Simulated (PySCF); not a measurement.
Al(F)2(OH)(NH3) (AlF₂H₄NO), SMILES N.[OH][Al]([F])[F] (of its parts, which are bonded in the computed structure), neutral, multiplicity 1.

Geometry optimised at r2SCAN-D4/def2-SVP. The values are those of a single conformer.

Method: PySCF with PBE/def2-TZVP.

The molecule is in vacuum.

Computed frontier levels, gap, dipole moment and polarisability:
| Item | Result |
|---|---|
| highest occupied level | -6.75 eV |
| lowest empty level | -1.09 eV |
| orbital gap | 5.65 eV |
| dipole moment | 4.88 D |
| quadrupole, principal values (traceless, Buckingham form, about the centre of nuclear charge) | -11.15, -7.68, 18.84 D·Å |
| mean static polarisability | 35.4 bohr³ (5.25 Å³) |
| polarisability, principal values | 33.4, 35.3, 37.5 bohr³ |
